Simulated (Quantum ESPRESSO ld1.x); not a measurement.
Pa10+, 81 electrons, occupied as [Hg] 6p1.

Method: scalar-relativistic Kohn-Sham, LDA (Slater exchange, VWN5 correlation), spin-polarised, spherical densities, point nucleus; open shells are filled with parallel spins first; computed with ld1.x of Quantum ESPRESSO 7.5.

Energy parts (eV):
total: -739309.3
kinetic: 866525.6
electron-nucleus: -1858061.2
Hartree: 264313.0
exchange-correlation: -12086.7

Orbitals (lengths in bohr, moments of r in powers of bohr; r(max) is where P^2 peaks):
orbital,occ.,eigenvalue (eV),<1/r>,r(max)
1s up,1,-113112,120.6,0.0083
1s down,1,-113112,120.6,0.0083
2s up,1,-21176.3,28.39,0.049
2s down,1,-21176.3,28.39,0.049
2p up,3,-17677.8,23.81,0.042
2p down,3,-17677.8,23.81,0.042
3s up,1,-5430.94,10.47,0.139
3s down,1,-5430.90,10.47,0.139
3p up,3,-4457.62,9.178,0.141
3p down,3,-4457.58,9.178,0.141
3d up,5,-3600.41,8.529,0.116
3d down,5,-3600.37,8.529,0.116
4s up,1,-1476.83,4.566,0.309
4s down,1,-1476.77,4.566,0.309
4p up,3,-1158.72,4.023,0.329
4p down,3,-1158.65,4.023,0.329
4d up,5,-834.495,3.635,0.335
4d down,5,-834.421,3.635,0.335
4f up,7,-488.944,3.291,0.290
4f down,7,-488.869,3.291,0.290
5s up,1,-432.116,2.060,0.645
5s down,1,-431.957,2.061,0.645
5p up,3,-333.285,1.785,0.715
5p down,3,-333.099,1.785,0.715
5d up,5,-227.633,1.495,0.807
5d down,5,-227.334,1.497,0.807
6s up,1,-168.905,0.9738,1.31
6s down,1,-167.825,0.9774,1.31
6p up,1,-138.616,0.8468,1.49
6p down,0,-137.367,0.8484,1.49

The highest occupied level is 6p up at -138.62 eV. The density falls to 0.001 e/bohr^3 at r = 2.69 bohr. Summed over all electrons, <r^2> = 25.76 bohr^2, which gives a Langevin (diamagnetic) susceptibility term of -20.4 x 10^-6 cm^3/mol. Spin moment in Bohr magnetons: 1. For comparison, the ionisation energy in NIST's Atomic Spectra Database is 153 eV (theoretical). In exact Kohn-Sham theory the highest level is minus the ionisation energy, but local and semilocal functionals leave it too shallow, through self-interaction and a potential that decays too fast; potentials with the right tail come closer.

Beside tabulated values, note that scalar-relativistic runs lack spin-orbit coupling.

Cost: the run behind this took 0.84 s of wall time on one thread (processor not recorded).
